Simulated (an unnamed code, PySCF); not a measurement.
This singlet lies 0.79 eV below the relaxed triplet at the level frozen-core CCSD(T)/cc-pVTZ // PBE0-D3(BJ)/def2-TZVP (unnamed code).

Level of theory: PBE0-D3(BJ)/def2-TZVP (PySCF 2.14.0).

```python
import json, numpy as np
from pyscf import gto, dft
from fastk import lowrank_exchange
atoms = """
N     -1.494254    -0.258275    -0.106776
Si    -0.411593    -1.582854     0.039702
Al     1.520960     0.075017     0.118931
H     -2.492391    -0.398406    -0.180643
H     -1.253048     0.723809    -0.132576
H      3.093342    -0.166863     0.258420
H      1.036984     1.607570     0.002942
"""
def scf(charge, spin, dm0=None):
    mol = gto.M(atom=atoms, basis='def2-tzvp', ecp={}, charge=charge, spin=spin, verbose=4, max_memory=1680)
    mf = dft.KS(mol, xc='pbe0').density_fit(auxbasis="def2-universal-jkfit")
    mf.disp = 'd3bj'
    mf.grids.level = 3
    mf.conv_tol = 1e-8
    mf.max_cycle = 60
    mf.kernel(dm0)
    if not mf.converged:
        mf = mf.newton().run(mf.mo_coeff, mf.mo_occ).undo_soscf()
    return mf
mf = scf(0, 0)
lowrank_exchange(mf)  # same exchange matrices as the stock routine, built faster for response steps
e, occ = np.ravel(mf.mo_energy), np.ravel(mf.mo_occ)
ev = 27.211386245988
occupied, empty = np.sort(e[occ > 0]) * ev, np.sort(e[occ == 0]) * ev
print("highest occupied levels (eV):", np.round(occupied[-6:], 3))
print("lowest empty levels (eV):", np.round(empty[:6], 3))
res = dict(converged=bool(mf.converged), energy=mf.e_tot, dispersion=float(mf.get_dispersion()) if mf.do_disp() else 0.0, nlc=bool(mf.do_nlc()), nao=mf.mol.nao, cycles=mf.cycles,
           occupied=occupied[-8:].tolist(), empty=empty[:8].tolist(), dipole=mf.dip_moment().tolist(), s2=float(mf.spin_square()[0]),
           mulliken=mf.mulliken_pop(verbose=3)[1].tolist(), meta_lowdin=mf.mulliken_meta(verbose=3)[1].tolist())
mf.grids = dft.gen_grid.Grids(mf.mol).set(level=1).build()  # coarser grid for the response steps
res["stable_to_uks"] = bool(mf.stability(internal=False, external=True, return_status=True)[3])
json.dump(res, open("result.json", "w"))
```

Output (fastk is a local helper that only speeds up exchange builds; the second block of atomic charges is the meta-Löwdin one):

```
nuclear repulsion = 117.059893536371
number of shells = 53
number of NR pGTOs = 204
number of NR cGTOs = 129
basis = def2-tzvp
ecp = {}

******** <class 'pyscf.df.df_jk.DFRKS'> ********
method = DFRKS
initial guess = minao
damping factor = 0
level_shift factor = 0
DIIS = <class 'pyscf.scf.diis.CDIIS'>
diis_start_cycle = 1
diis_space = 8
diis_damp = 0
SCF conv_tol = 1e-08
SCF conv_tol_grad = None
SCF max_cycles = 60
direct_scf = False
XC library pyscf.dft.libxc version 7.1.2
    S. Lehtola, C. Steigemann, M. J. T. Oliveira, and M. A. L. Marques,  SoftwareX 7, 1–5 (2018)
XC functionals = pbe0
    C. Adamo and V. Barone,  J. Chem. Phys. 110, 6158 (1999)
    M. Ernzerhof and G. E. Scuseria,  J. Chem. Phys. 110, 5029 (1999)
radial grids:
    Treutler-Ahlrichs [JCP 102, 346 (1995); DOI:10.1063/1.469408] (M4) radial grids

becke partition: Becke, JCP 88, 2547 (1988); DOI:10.1063/1.454033
grids dens level: 3
symmetrized grids: False
small_rho_cutoff = 0
Initial guess from minao.
tot grids = 91496
******** <class 'pyscf.df.df.DF'> ********
auxbasis = def2-universal-jkfit
Calc dispersion correction with DFTD3.
Parameters: xc=pbe0, version=d3bj, atm=False
init E= -588.682413733791
  HOMO = -0.198992260649405  LUMO = -0.12816765728661  gap/eV = 1.92724
cycle= 1 E= -588.74563157148  delta_E= -0.0632  |g|= 0.376  |ddm|= 1.94
  HOMO = -0.200747178553343  LUMO = -0.0834024048743629  gap/eV = 3.19311
cycle= 2 E= -588.68997692121  delta_E= 0.0557  |g|= 0.611  |ddm|= 0.54
  HOMO = -0.200143059589969  LUMO = -0.0923274761038506  gap/eV = 2.93381
cycle= 3 E= -588.775839196355  delta_E= -0.0859  |g|= 0.0766  |ddm|= 0.355
  HOMO = -0.205286226429457  LUMO = -0.0939825661382088  gap/eV = 3.02873
cycle= 4 E= -588.777496011689  delta_E= -0.00166  |g|= 0.00984  |ddm|= 0.0701
  HOMO = -0.20424222937438  LUMO = -0.093105851416226  gap/eV = 3.02417
cycle= 5 E= -588.777517234461  delta_E= -2.12e-05  |g|= 0.00341  |ddm|= 0.0135
  HOMO = -0.204653715823888  LUMO = -0.0932573082909158  gap/eV = 3.03125
cycle= 6 E= -588.777520655772  delta_E= -3.42e-06  |g|= 0.000459  |ddm|= 0.00539
  HOMO = -0.204580608675762  LUMO = -0.0932368303285322  gap/eV = 3.02982
cycle= 7 E= -588.777520727515  delta_E= -7.17e-08  |g|= 0.000123  |ddm|= 0.000728
  HOMO = -0.204578682226821  LUMO = -0.0932280363271687  gap/eV = 3.03001
cycle= 8 E= -588.777520731846  delta_E= -4.33e-09  |g|= 3.75e-05  |ddm|= 0.000181
  HOMO = -0.204586521954308  LUMO = -0.0932348351153713  gap/eV = 3.03003
Extra cycle  E= -588.777520731598  delta_E= 2.48e-10  |g|= 5.14e-05  |ddm|= 8.25e-05
converged SCF energy = -588.777520731598
highest occupied levels (eV): [-14.36  -11.136  -8.817  -8.742  -8.269  -5.567]
lowest empty levels (eV): [-2.537 -0.749  0.032  0.853  1.357  2.411]
Calc dispersion correction with DFTD3.
Parameters: xc=pbe0, version=d3bj, atm=False
Dipole moment(X, Y, Z, Debye): -1.50468,  0.93831, -0.15844
 ** Mulliken atomic charges  **
charge of    0N =     -0.53781
charge of    1Si =     -0.02148
charge of    2Al =      0.29834
charge of    3H =      0.24279
charge of    4H =      0.25556
charge of    5H =     -0.10703
charge of    6H =     -0.13037
 ** Mulliken atomic charges  **
charge of    0N =     -0.60534
charge of    1Si =      0.12599
charge of    2Al =      0.29209
charge of    3H =      0.24551
charge of    4H =      0.23766
charge of    5H =     -0.13692
charge of    6H =     -0.15898
tot grids = 27776
rhf_real2complex: lowest eigs of H = [0.05246221 0.12225675 0.15333153]
<class 'pyscf.df.df_jk.DFRKS'> wavefunction is stable in the real -> complex stability analysis
rhf_external: lowest eigs of H = [0.01243933 0.07342763 0.10046085]
<class 'pyscf.df.df_jk.DFRKS'> wavefunction is stable in the RHF/RKS -> UHF/UKS stability analysis
```

Cost: roughly 18 core-seconds.
